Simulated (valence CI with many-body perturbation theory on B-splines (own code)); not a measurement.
E1 transitions of Lv⁺

Computed by relativistic CI+MBPT: five valence electrons over a frozen Dirac-Fock core [Rn] 5f14 6d10, radial functions for each j: 11 s, 11 p, 10 d, 8 f, 5 g, 2 h, with the one-electron correlation potential Σ1 (screened to all orders), the two-electron term Σ2, the three-electron term Σ3, Breit, model QED; selected single and double excitations, second order for the rest, scaled by the run's own slope (own B-spline code, finite nucleus).

Mean errors against measured p-block spectra of neutral and singly charged atoms are about 60 cm⁻¹ for light ones, 150 cm⁻¹ for heavy ones and 200 to 350 for 6p and 7p shells, the worst levels three or four times that. Among the levels kept, up to 550 cm⁻¹ of a level comes from second order outside the variational space, and about a tenth of that is noise between levels of different J, which matters for small intervals. The list stops below the first excitations out of the core. The start configuration was taken from a lighter ion of the sequence.

Lines 1 to 50 of 108 in falling wavelength, among levels below 93972 cm⁻¹, chosen from the strongest by gf and those to the six lowest levels. Wavelengths and rates use the calculated energies, so an error of 300 cm⁻¹ moves a line at 4745 nm by 14 % and its rate by three times that or more. Electric multipoles are in the length gauge, E1 and E2 with the static RPA response of the core. Weak lines are less certain than strong ones. Lines between different terms over intervals too small for the method are left out, as are lines whose strength nearly cancels. The highest levels of a list are the least certain.

Levels are named by their leading jj configuration (3d3/2^4 stands for four electrons in 3d with j = 3/2), which in mixed levels can hold well under half, so a name can repeat and another be missing.

| λ vac (nm) | Upper | Lower | A (s⁻¹) | S (a.u.) with core polarisation | S without |
| --- | --- | --- | --- | --- | --- |
| 4745 | (7s^2 7p1/2^2 11s) J=1/2 | (7s^2 7p1/2^2 10p3/2) J=3/2 | 3.74e+06 | 3.94e+02 | 3.94e+02 |
| 4663 | (7s^2 7p1/2^2 9p3/2) J=3/2 | (7s^2 7p1/2^2 8d3/2) J=3/2 | 1.17e+05 | 2.34e+01 | 2.34e+01 |
| 4657 | (7s^2 7p1/2 7p3/2^2) J=5/2 | (7s^2 7p1/2^2 7d3/2) J=3/2 | 1.10e+03 | 3.29e-01 | 3.39e-01 |
| 4621 | (7s^2 7p1/2^2 8d5/2) J=5/2 | (6f7/2 7s^2 7p1/2^2) J=7/2 | 5.15e+05 | 1.51e+02 | 1.50e+02 |
| 4559 | (7s^2 7p1/2^2 7d3/2) J=3/2 | (7s^2 7p1/2^2 8p1/2) J=1/2 | 1.78e+05 | 3.34e+01 | 3.44e+01 |
| 4513 | (7s^2 7p1/2^2 7d3/2) J=3/2 | (7s^2 7p1/2 7p3/2^2) J=3/2 | 2.31e+02 | 4.19e-02 | 4.13e-02 |
| 4339 | (7s^2 7p1/2^2 8d5/2) J=5/2 | (6f5/2 7s^2 7p1/2^2) J=5/2 | 3.01e+04 | 7.29e+00 | 7.26e+00 |
| 3387 | (7s^2 7p1/2^2 10p1/2) J=1/2 | (7s^2 7p1/2^2 10s) J=1/2 | 4.07e+06 | 1.56e+02 | 1.57e+02 |
| 2514 | (7s^2 7p1/2^2 10s) J=1/2 | (7s^2 7p1/2^2 9p3/2) J=3/2 | 1.05e+07 | 1.65e+02 | 1.65e+02 |
| 2497 | (7s^2 7p1/2^2 11s) J=1/2 | (7s^2 7p1/2^2 10p1/2) J=1/2 | 4.87e+06 | 7.49e+01 | 7.47e+01 |
| 2334 | (7s^2 7p1/2^2 8f5/2) J=5/2 | (7s^2 7p1/2^2 9d5/2) J=5/2 | 8.93e+05 | 3.36e+01 | 3.37e+01 |
| 2306 | (7s^2 7p1/2^2 8f7/2) J=7/2 | (7s^2 7p1/2^2 9d5/2) J=5/2 | 1.34e+07 | 6.49e+02 | 6.51e+02 |
| 2220 | (7s^2 7p1/2^2 8p3/2) J=3/2 | (7s^2 7p1/2^2 7d5/2) J=5/2 | 2.83e+06 | 6.12e+01 | 6.17e+01 |
| 2104 | (7s^2 7p1/2^2 8f5/2) J=5/2 | (7s^2 7p1/2^2 9d3/2) J=3/2 | 1.38e+07 | 3.79e+02 | 3.80e+02 |
| 2062 | (7s^2 7p1/2^2 10p3/2) J=3/2 | (7s^2 7p1/2^2 10s) J=1/2 | 1.11e+07 | 1.92e+02 | 1.92e+02 |
| 2020 | (7s^2 7p1/2^2 7d5/2) J=5/2 | (7s^2 7p1/2 7p3/2^2) J=3/2 | 1.69e+04 | 4.13e-01 | 4.29e-01 |
| 2006 | (7s^2 7p1/2^2 8f5/2) J=5/2 | (5g7/2 7s^2 7p1/2^2) J=7/2 | 6.58e+05 | 1.57e+01 | 1.57e+01 |
| 1984 | (7s^2 7p1/2^2 8f7/2) J=7/2 | (5g7/2 7s^2 7p1/2^2) J=7/2 | 1.62e+04 | 5.01e-01 | 5.01e-01 |
| 1984 | (7s^2 7p1/2^2 8f7/2) J=7/2 | (5g9/2 7s^2 7p1/2^2) J=9/2 | 5.71e+05 | 1.76e+01 | 1.76e+01 |
| 1676 | (7s^2 7p1/2^2 9p1/2) J=1/2 | (7s^2 7p1/2^2 9s) J=1/2 | 1.32e+07 | 6.11e+01 | 6.17e+01 |
| 1514 | (7s^2 7p1/2^2 9s) J=1/2 | (7s^2 7p1/2 7p3/2^2) J=1/2 | 4.12e+04 | 1.41e-01 | 1.41e-01 |
| 1382 | (7s^2 7p1/2^2 8p3/2) J=3/2 | (7s^2 7p1/2^2 7d3/2) J=3/2 | 1.05e+06 | 5.48e+00 | 5.50e+00 |
| 1381 | (7s^2 7p1/2^2 9d3/2) J=3/2 | (7s^2 7p1/2^2 9p3/2) J=3/2 | 4.50e+06 | 2.34e+01 | 2.35e+01 |
| 1297 | (7s^2 7p1/2^2 9d5/2) J=5/2 | (7s^2 7p1/2^2 9p3/2) J=3/2 | 2.62e+07 | 1.69e+02 | 1.69e+02 |
| 1292 | (7s^2 7p1/2^2 10s) J=1/2 | (7s^2 7p1/2^2 9p1/2) J=1/2 | 1.36e+07 | 2.89e+01 | 2.88e+01 |
| 1251 | (7s^2 7p1/2^2 7f5/2) J=5/2 | (7s^2 7p1/2^2 8d5/2) J=5/2 | 2.48e+06 | 1.44e+01 | 1.45e+01 |
| 1235 | (7s^2 7p1/2^2 7f7/2) J=7/2 | (7s^2 7p1/2^2 8d5/2) J=5/2 | 3.77e+07 | 2.81e+02 | 2.83e+02 |
| 1229 | (7s^2 7p1/2^2 9s) J=1/2 | (7s^2 7p1/2^2 8p3/2) J=3/2 | 2.83e+07 | 5.18e+01 | 5.21e+01 |
| 1140 | (7s^2 7p1/2 7p3/2^2) J=1/2 | (7s^2 7p1/2^2 7d3/2) J=3/2 | 1.46e+04 | 2.13e-02 | 1.93e-02 |
| 1114 | (7s^2 7p1/2^2 7f5/2) J=5/2 | (7s^2 7p1/2^2 8d3/2) J=3/2 | 3.93e+07 | 1.61e+02 | 1.62e+02 |
| 1102 | (7s^2 7p1/2^2 10p1/2) J=1/2 | (7s^2 7p1/2^2 8d3/2) J=3/2 | 3.01e+06 | 3.98e+00 | 3.91e+00 |
| 1028 | (7s^2 7p1/2^2 9p3/2) J=3/2 | (7s^2 7p1/2^2 9s) J=1/2 | 3.73e+07 | 7.99e+01 | 8.02e+01 |
| 1001 | (7s^2 7p1/2^2 10p3/2) J=3/2 | (7s^2 7p1/2^2 8d5/2) J=5/2 | 2.43e+03 | 4.81e-03 | 4.24e-03 |
| 967.6 | (5g9/2 7s^2 7p1/2^2) J=9/2 | (6f7/2 7s^2 7p1/2^2) J=7/2 | 6.26e+07 | 2.80e+02 | 2.82e+02 |
| 967.5 | (5g7/2 7s^2 7p1/2^2) J=7/2 | (6f7/2 7s^2 7p1/2^2) J=7/2 | 2.24e+06 | 8.02e+00 | 8.07e+00 |
| 954.5 | (5g7/2 7s^2 7p1/2^2) J=7/2 | (6f5/2 7s^2 7p1/2^2) J=5/2 | 6.12e+07 | 2.10e+02 | 2.11e+02 |
| 933.8 | (7s^2 7p1/2^2 9d3/2) J=3/2 | (6f5/2 7s^2 7p1/2^2) J=5/2 | 3.81e+05 | 6.13e-01 | 6.33e-01 |
| 914.4 | (7s^2 7p1/2^2 11s) J=1/2 | (7s^2 7p1/2^2 9p3/2) J=3/2 | 2.31e+06 | 1.74e+00 | 1.75e+00 |
| 911.3 | (7s^2 7p1/2^2 10p3/2) J=3/2 | (7s^2 7p1/2^2 8d3/2) J=3/2 | 4.06e+04 | 6.07e-02 | 6.09e-02 |
| 908.5 | (7s^2 7p1/2^2 9d3/2) J=3/2 | (7s^2 7p1/2^2 9p1/2) J=1/2 | 1.90e+07 | 2.82e+01 | 2.81e+01 |
| 906.0 | (7s^2 7p1/2^2 9d5/2) J=5/2 | (6f7/2 7s^2 7p1/2^2) J=7/2 | 9.86e+04 | 2.17e-01 | 2.32e-01 |
| 894.6 | (7s^2 7p1/2^2 9d5/2) J=5/2 | (6f5/2 7s^2 7p1/2^2) J=5/2 | 3.72e+03 | 7.89e-03 | 8.65e-03 |
| 760.0 | (7s^2 7p1/2^2 8f5/2) J=5/2 | (7s^2 7p1/2^2 8d5/2) J=5/2 | 5.21e+05 | 6.78e-01 | 6.96e-01 |
| 757.0 | (7s^2 7p1/2^2 8f7/2) J=7/2 | (7s^2 7p1/2^2 8d5/2) J=5/2 | 8.82e+06 | 1.51e+01 | 1.55e+01 |
| 707.2 | (7s^2 7p1/2^2 8f5/2) J=5/2 | (7s^2 7p1/2^2 8d3/2) J=3/2 | 1.14e+07 | 1.19e+01 | 1.22e+01 |
| 704.7 | (7s^2 7p1/2^2 8d3/2) J=3/2 | (7s^2 7p1/2 7p3/2^2) J=1/2 | 4.07e+05 | 2.81e-01 | 2.90e-01 |
| 680.3 | (7s^2 7p1/2^2 11s) J=1/2 | (7s^2 7p1/2^2 9p1/2) J=1/2 | 6.01e+06 | 1.87e+00 | 1.85e+00 |
| 638.8 | (7s^2 7p1/2 7p3/2^2) J=3/2 | (7s^2 7p1/2^2 8s) J=1/2 | 3.81e+05 | 1.96e-01 | 2.04e-01 |
| 637.9 | (7s^2 7p1/2^2 8p1/2) J=1/2 | (7s^2 7p1/2^2 8s) J=1/2 | 6.35e+07 | 1.63e+01 | 1.70e+01 |
| 636.1 | (7s^2 7p1/2^2 8d3/2) J=3/2 | (7s^2 7p1/2^2 8p3/2) J=3/2 | 1.77e+07 | 8.99e+00 | 9.10e+00 |

Cost: the calculation behind this needed 5.1 min of wall time on one thread of Intel Xeon at 2.3 GHz. The host was shared with other jobs.
